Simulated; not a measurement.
Computed with an electronic-structure code on PBE0-D4/def2-TZVP structures; ΔE is electronic, products minus reactants. CBS: MP2 limit from def2 TZ/QZ plus the TZ coupled-cluster correction, frozen cores. This one scheme is used for every species. DFT in def2-TZVPP. B3LYP here is the variant with VWN-RPA as its local correlation; programs differ in this. For Ge outer-core shells are correlated without core-valence functions, which leaves a few kJ/mol of doubt a bond. Scalar relativity is left out up to krypton.

Consider the germylene formation by 1,1-elimination: `C#[C][GeH]([CH3])[CH3]` → `C#CC` + `[CH3][GeH]`.

(1) Is it downhill or uphill in electronic energy at CCSD(T)/CBS, and by how much? (Estimate.)

(2) What do these levels give: PBE-D4, ωB97X-V, ωB97M-V, B2PLYP, PBE, PBE0, B3LYP, MP2/def2-TZVPP, CCSD(T)/def2-TZVPP, HF/def2-QZVPP, MP2/def2-QZVPP, MP2/CBS(def2)? (Estimate.)

Largest T1 diagnostic among the species: 0.011.

Results:

(1) Computed: Uphill: ΔE = +2.08 eV.

(2) Computed: PBE-D4 1.88, ωB97X-V 2.07, ωB97M-V 1.95, B2PLYP 1.94, PBE 1.78, PBE0 1.93, B3LYP 1.65, MP2/def2-TZVPP 2.38, CCSD(T)/def2-TZVPP 2.20, HF/def2-QZVPP 1.75, MP2/def2-QZVPP 2.30, MP2/CBS(def2) 2.26 eV.

From PBE to PBE0 (25 % exact exchange), in def2-TZVPP and without D4, ΔE moves by +0.15 eV. In def2-TZVPP, CCSD(T) changes the Hartree–Fock value by +0.43 eV (the triples alone add +0.06 eV) and MP2 changes it by +0.61 eV.

Wall times of runs on species here (6 to 13 atoms): PBE0-D4/def2-TZVPP single point (3 runs), 0.75 to 9 s each on 2 to 4 threads, plus one NVIDIA H100 GPU for one of the runs; PBE0-D4/def2-TZVP vibrational analysis (2 runs), 21 to 30 s each on 2 to 4 threads. They ran on AMD EPYC 7R13 or Arm Neoverse V1. The hosts and some GPUs were shared, so the times are rough. The program was a development build.
